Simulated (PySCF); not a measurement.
C₂H₆O₂, charge -1, doublet, at the geometry of the source list (a state made from the parent by changing its charge; the spin is typed, not shown lowest) (in this run its highest filled SCF level lies above zero, so its values depend strongly on the basis, on diffuse functions most of all); PySCF with DF-B3LYP/STO-3G.

Here is a job for PySCF.
```python
from pyscf import gto, scf, dft

mol = gto.Mole()
mol.atom = '''
    O     1.30260000   -0.68770000    0.16370000
    C     0.54770000    0.48680000   -0.07300000
    C    -0.89320000    0.05090000   -0.34010000
    O    -1.44480000   -0.61330000    0.76470000
    H     2.21430000   -0.44810000    0.34940000
    H     0.57520000    1.14410000    0.80610000
    H     0.93500000    1.03380000   -0.94260000
    H    -1.51960000    0.92540000   -0.52550000
    H    -0.90580000   -0.59780000   -1.22740000
    H    -0.81140000   -1.29420000    1.02450000
'''
mol.basis = 'sto-3g'
mol.charge = -1
mol.spin = 1
mol.verbose = 4
mol.build()

mf = dft.UKS(mol)
mf.xc = 'b3lyp'
mf = mf.density_fit(auxbasis='def2-universal-jkfit')
mf.kernel()
```

Task: What does PySCF print? Leave out banner, timings and long lists.

Result: 
```
PySCF version 2.14.0

[INPUT] verbose = 4
[INPUT] num. atoms = 10
[INPUT] num. electrons = 35
[INPUT] charge = -1
[INPUT] spin (= nelec alpha-beta = 2S) = 1
[INPUT] symmetry False subgroup None
[INPUT] Mole.unit = angstrom
[INPUT] Symbol           X                Y                Z      unit          X                Y                Z       unit  Magmom
[INPUT]  1 O      1.302600000000  -0.687700000000   0.163700000000 AA    2.461557249858  -1.299564655863   0.309348166591 Bohr   0.0
[INPUT]  2 C      0.547700000000   0.486800000000  -0.073000000000 AA    1.035002998424   0.919918677438  -0.137950007093 Bohr   0.0
[INPUT]  3 C     -0.893200000000   0.050900000000  -0.340100000000 AA   -1.687903374462   0.096187059740  -0.642695854965 Bohr   0.0
[INPUT]  4 O     -1.444800000000  -0.613300000000   0.764700000000 AA   -2.730276304772  -1.158969032196   1.445073567455 Bohr   0.0
[INPUT]  5 H      2.214300000000  -0.448100000000   0.349400000000 AA    4.184420557624  -0.846786276418   0.660270307923 Bohr   0.0
[INPUT]  6 H      0.575200000000   1.144100000000   0.806100000000 AA    1.086970466850   2.162035659115   1.523308229012 Bohr   0.0
[INPUT]  7 H      0.935000000000   1.033800000000  -0.942600000000 AA    1.766893926468   1.953598867575  -1.781255845015 Bohr   0.0
[INPUT]  8 H     -1.519600000000   0.925400000000  -0.525500000000 AA   -2.871627818889   1.748752555673  -0.993051078459 Bohr   0.0
[INPUT]  9 H     -0.905800000000  -0.597800000000  -1.227400000000 AA   -1.711713923631  -1.129678277265  -2.319449845291 Bohr   0.0
[INPUT] 10 H     -0.811400000000  -1.294200000000   1.024500000000 AA   -1.533323777472  -2.445683550412   1.936024414617 Bohr   0.0

nuclear repulsion = 133.497423097716
number of shells = 18
number of NR pGTOs = 78
number of NR cGTOs = 26
basis = sto-3g
ecp = {}

******** <class 'pyscf.df.df_jk.DFUKS'> ********
method = DFUKS
initial guess = minao
damping factor = 0
level_shift factor = 0
DIIS = <class 'pyscf.scf.diis.CDIIS'>
diis_start_cycle = 1
diis_space = 8
diis_damp = 0
SCF conv_tol = 1e-09
SCF conv_tol_grad = None
SCF max_cycles = 50
direct_scf = False
number electrons alpha = 18  beta = 17
XC library pyscf.dft.libxc version 7.1.2
    S. Lehtola, C. Steigemann, M. J. T. Oliveira, and M. A. L. Marques,  SoftwareX 7, 1–5 (2018)
XC functionals = b3lyp
    P. J. Stephens, F. J. Devlin, C. F. Chabalowski, and M. J. Frisch,  J. Phys. Chem. 98, 11623 (1994)
radial grids:
    Treutler-Ahlrichs [JCP 102, 346 (1995); DOI:10.1063/1.469408] (M4) radial grids

becke partition: Becke, JCP 88, 2547 (1988); DOI:10.1063/1.454033
pruning grids: <function nwchem_prune>
grids dens level: 3
symmetrized grids: False
atomic radii adjust function: <function treutler_atomic_radii_adjust>
small_rho_cutoff = 0
Set gradient conv threshold to 3.16228e-05
tot grids = 115248
******** <class 'pyscf.df.df.DF'> ********
auxbasis = def2-universal-jkfit
init E= -227.618748071276

cycle= 1 E= -226.554292549921  delta_E= 1.06  |g|=  0.5  |ddm|=  3.2
cycle= 2 E= -226.577330490407  delta_E= -0.023  |g|= 0.496  |ddm|= 2.36
cycle= 3 E= -226.742522470914  delta_E= -0.165  |g|= 0.0776  |ddm|= 1.51
cycle= 4 E= -226.746570558946  delta_E= -0.00405  |g|= 0.0228  |ddm|= 0.27
cycle= 5 E= -226.7468186111  delta_E= -0.000248  |g|= 0.0154  |ddm|= 0.133
cycle= 6 E= -226.74700862432  delta_E= -0.00019  |g|= 0.0041  |ddm|= 0.0775
cycle= 7 E= -226.747029720046  delta_E= -2.11e-05  |g|= 0.00133  |ddm|= 0.0298
cycle= 8 E= -226.747032871596  delta_E= -3.15e-06  |g|= 0.000448  |ddm|= 0.0102
cycle= 9 E= -226.747033227332  delta_E= -3.56e-07  |g|= 0.000284  |ddm|= 0.00423
cycle= 10 E= -226.747033331727  delta_E= -1.04e-07  |g|= 8.31e-05  |ddm|= 0.00201
cycle= 11 E= -226.747033341899  delta_E= -1.02e-08  |g|= 1.18e-05  |ddm|= 0.000694
cycle= 12 E= -226.747033342158  delta_E= -2.59e-10  |g|= 5.25e-06  |ddm|= 0.000141
Extra cycle  E= -226.747033342132  delta_E= 2.52e-11  |g|= 7.8e-06  |ddm|= 5.29e-05
converged SCF energy = -226.747033342132  <S^2> = 0.75194325  2S+1 = 2.0019423
```
